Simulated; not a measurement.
# BH3LiNSi: which of two structures lies lower

Structure I: `[Li][Si@@H]1BN1`, a singlet. Structure II: a singlet given by its coordinates. Both are isolated molecules in the gas phase, relaxed with B3LYP-D3(BJ)/def2-SVP.

I (Å):

```xyz
7

B    -1.5603   -1.3398   -0.4469
Li    2.2496   -0.3643   -0.9049
N    -1.3457   -0.7296   -1.6478
Si   -0.1206    0.0394   -0.5055
H    -0.6833    1.3932   -0.1065
H    -2.3113   -2.1737   -0.0124
H    -1.7419   -0.7197   -2.5829
```

II (Å):

```
atom    x (Å)    y (Å)    z (Å)
   B  -1.3074  -1.8361   0.6461
  Li  -2.1506   0.4757   1.5452
   N  -1.0018  -0.6559   0.3266
  Si  -0.5963   1.0954  -0.0966
   H  -1.6094  -2.9338   0.9620
   H   0.9090   1.0770   0.0155
   H  -0.7923   1.0821  -1.5934
```

Close contacts (Å): B1–Li2 2.62, B1–N3 1.26, Li2–N3 2.02, Li2–Si4 2.34, N3–Si4 1.85, B1–H5 1.18, Si4–H6 1.51, Si4–H7 1.51.

Question: Which of the two would you expect CCSD(T)/def2-TZVPP electronic energies to favour?

Answer: Structure II; the calculation gives E(II) − E(I) = −21.0 kcal/mol.

The same difference at several levels:

```json
{"level": "B3LYP-D3(BJ)/def2-SVP", "geometry": "B3LYP-D3(BJ)/def2-SVP", "E(II) − E(I) (kcal/mol)": "−23.8", "departure from the last row (kcal/mol)": "−2.9", "job, with rough time for the two": "optimisation, 18 s"}
{"level": "HF/def2-TZVPP", "geometry": "B3LYP-D3(BJ)/def2-SVP", "E(II) − E(I) (kcal/mol)": "−24.4", "departure from the last row (kcal/mol)": "−3.4", "job, with rough time for the two": "part of the CCSD(T) run"}
{"level": "MP2/def2-TZVPP", "geometry": "B3LYP-D3(BJ)/def2-SVP", "E(II) − E(I) (kcal/mol)": "−22.1", "departure from the last row (kcal/mol)": "−1.1", "job, with rough time for the two": "part of the CCSD(T) run"}
{"level": "CCSD(T)/def2-TZVPP", "geometry": "B3LYP-D3(BJ)/def2-SVP", "E(II) − E(I) (kcal/mol)": "−21.0", "departure from the last row (kcal/mol)": "", "job, with rough time for the two": "single point, 42 s"}
```

None of the levels shown reverses the order. The largest departure from CCSD(T)/def2-TZVPP is that of HF/def2-TZVPP, 3.4 kcal/mol. Levels run at GFN2-xTB geometries aren't shown.

With harmonic frequencies from B3LYP-D3(BJ)/def2-SVP (ideal gas, rigid rotor, one conformer each, 298.15 K, 1 atm): on the last row, ΔE + ΔZPE = −22.8, ΔH = −22.6, ΔG = −22.6 kcal/mol.

The correlated steps freeze 7 core orbitals; the last core shell of Li is correlated, in a basis made for valence electrons. Mirror images aren't counted in ΔG. Codes used: unnamed code; the last row on 2 threads of Arm Neoverse V2 on a shared host.
